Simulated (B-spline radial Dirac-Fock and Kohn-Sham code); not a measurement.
How the binding energies of Db⁵⁹⁺ add up

System: dubnium as Db⁵⁹⁺, configuration 1s2 2s2 2p6 3s2 3p6 3d10 4s2 4p6 4d10 (predicted ground configuration); nuclear rms radius 5.9599 fm (A = 268).

Model: Dirac-Fock ΔSCF + Breit + QED. Program: a radial finite-basis atomic code. Correlation energy is missing from these numbers. Energies are counted from the vacuum level.

All terms are in eV, carry their sign (relaxation lowers the binding energy) and add up to the binding energy; ⟨r⟩ is the mean radius of the orbital in the initial state.

```tsv
subshell	−ε (Koopmans)	relaxation	Breit	self-energy	vacuum polarisation	binding energy	⟨r⟩ (bohr)
1s	165251.0	-83.29	-773.12	-600.49	186.08	163980.2	0.011
2s	35350.3	-35.70	-105.82	-108.73	33.44	35133.5	0.045
2p1/2	34344.6	-42.65	-174.66	-18.32	6.51	34115.5	0.036
2p3/2	26766.3	-33.37	-82.98	-10.13	-0.88	26639.0	0.048
3s	11692.9	-10.97	-23.70	-25.90	8.15	11640.5	0.119
3p1/2	11234.3	-12.46	-38.38	-5.15	1.79	11180.1	0.110
3p3/2	9380.3	-9.38	-17.76	-3.03	-0.27	9349.8	0.131
3d3/2	8690.9	-12.10	-16.22	1.31	-0.31	8663.5	0.112
3d5/2	8350.8	-11.06	-11.12	0.50	-0.28	8328.8	0.118
4s	5231.8	-2.00	-7.58	-8.26	2.61	5216.6	0.244
4p1/2	5017.3	-2.21	-11.94	-1.61	0.59	5002.1	0.239
4p3/2	4417.6	-1.62	-5.32	-1.00	-0.09	4409.6	0.270
4d3/2	4090.1	-1.89	-4.78	0.38	-0.10	4083.7	0.258
4d5/2	3979.7	-1.67	-3.19	0.12	-0.09	3974.9	0.267
```

For the deepest level, K (1s), the Breit terms make up -0.471 % of the binding energy, QED -0.253 % and orbital relaxation -0.051 %.

Spin-orbit splittings: 2p 7476.5 eV, 3p 1830.3 eV, 3d 334.7 eV, 4p 592.5 eV, 4d 108.8 eV.

Going to the tabulated ground configuration of the next ion removes an electron from N5 (4d5/2), computed at 3974.9 eV. NIST lists 3975 ± 7 eV as the ionisation energy of this species (theoretical), +0.11 eV from the computed value, within the stated uncertainty.
